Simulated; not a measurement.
Consider the redistribution: `CC[N](C)[Zr]([OH])([Cl])[Cl]` + `[Cl][Ge]([Cl])([Cl])[I]` → `[OH][Zr]([Cl])([Cl])[I]` + `CC[N](C)[Ge]([Cl])([Cl])[Cl]`.

Calculated with an electronic-structure code (gas phase, PBE0-D4/def2-TZVP geometries, no zero-point term in ΔE). CCSD(T)/CBS is the MP2 limit (def2-TZVPP, def2-QZVPP) plus CCSD(T) − MP2 in def2-TZVPP, frozen cores. DFT in def2-TZVPP. B3LYP here is the variant with VWN-RPA as its local correlation; programs differ in this. HSE06 is defined as in plane-wave codes. def2 core potentials past Kr. For Ge, I, Zr outer-core shells are correlated without core-valence functions, which leaves a few kJ/mol of doubt a bond. Scalar relativity is left out up to krypton. One conformer a species, not always the lowest. Close contacts that the SMILES don't draw, and that count in the energies: H···Zr 2.73 Å in `CC[N](C)[Zr]([OH])([Cl])[Cl]`.

```json
{"level": "PBE-D4", "ΔE (kJ/mol)": "-8.1", "difference from CCSD(T)/CBS": "12.3"}
{"level": "revPBE-D4", "ΔE (kJ/mol)": "-5.9", "difference from CCSD(T)/CBS": "14.5"}
{"level": "B97M-V", "ΔE (kJ/mol)": "-17.1", "difference from CCSD(T)/CBS": "3.3"}
{"level": "PBE0-D4", "ΔE (kJ/mol)": "-14.8", "difference from CCSD(T)/CBS": "5.6"}
{"level": "BHLYP-D4", "ΔE (kJ/mol)": "-18.5", "difference from CCSD(T)/CBS": "1.9"}
{"level": "PBE-QIDH", "ΔE (kJ/mol)": "-23.3", "difference from CCSD(T)/CBS": "-2.9"}
{"level": "revPBE", "ΔE (kJ/mol)": "-6.0", "difference from CCSD(T)/CBS": "14.4"}
{"level": "r2SCAN", "ΔE (kJ/mol)": "-16.5", "difference from CCSD(T)/CBS": "3.9"}
{"level": "B3LYP", "ΔE (kJ/mol)": "-12.2", "difference from CCSD(T)/CBS": "8.2"}
{"level": "r2SCANh", "ΔE (kJ/mol)": "-18.0", "difference from CCSD(T)/CBS": "2.4"}
{"level": "HSE06", "ΔE (kJ/mol)": "-15.1", "difference from CCSD(T)/CBS": "5.3"}
{"level": "BHLYP", "ΔE (kJ/mol)": "-20.6", "difference from CCSD(T)/CBS": "-0.2"}
{"level": "LC-ωPBE", "ΔE (kJ/mol)": "-19.9", "difference from CCSD(T)/CBS": "0.5"}
{"level": "HF/def2-TZVPP", "ΔE (kJ/mol)": "-32.6", "difference from CCSD(T)/CBS": "-12.2"}
{"level": "SCS-MP2/def2-QZVPP", "ΔE (kJ/mol)": "-20.7", "difference from CCSD(T)/CBS": "-0.3"}
{"level": "MP2/CBS(def2)", "ΔE (kJ/mol)": "-20.8", "difference from CCSD(T)/CBS": "-0.4"}
{"level": "CCSD(T)/CBS", "ΔE (kJ/mol)": "-20.4", "difference from CCSD(T)/CBS": "0"}
```

Largest T1 diagnostic among the species: 0.015.

From PBE to PBE0 (25 % exact exchange), in def2-TZVPP and without D4, ΔE moves by −6.6 kJ/mol. Leaving LDA and LC-ωPBE aside and taking each functional with its dispersion term where it has one, the values, not all of them listed here, spread over 18.4 kJ/mol, from PBE-QIDH to BLYP-D4. LDA lies −8.1 kJ/mol from PBE without D4. In def2-TZVPP, CCSD(T) changes the Hartree–Fock value by +9.4 kJ/mol (the triples alone add −0.3 kJ/mol) and MP2 changes it by +9.0 kJ/mol.

CCSD(T)/CBS has its own doubt, a few kJ/mol and more with outer-core shells, so smaller differences from it don't rank the levels.

Wall times of runs on species here (5 to 17 atoms): BLYP-D4/def2-TZVPP single point (4 runs), 2.1 to 4.7 s each on 4 threads, plus one NVIDIA H100 GPU for 2 of the runs; PBE-D4/def2-TZVPP single point (4 runs), 2.5 to 5.5 s each on 4 threads, plus one NVIDIA H100 GPU for 2 of the runs; PBE0-D4/def2-TZVPP single point (4 runs), 2.4 to 7 s each on 4 threads, plus one NVIDIA H100 GPU for 2 of the runs; B97M-V/def2-TZVPP single point (4 runs), 2.9 to 21 s each on 4 threads, plus one NVIDIA H100 GPU for 2 of the runs; PBE0-D4/def2-TZVP relaxation (4 runs), 19 to 61 s each on 4 threads, plus one NVIDIA H100 GPU for 2 of the runs; PBE0-D4/def2-TZVP vibrational analysis (3 runs), 99 s to 3.5 min each on 4 threads, plus one NVIDIA H100 GPU for one of the runs. They ran on various AMD EPYC and Arm Neoverse processors. The hosts and some GPUs were shared, and the program was a development build.
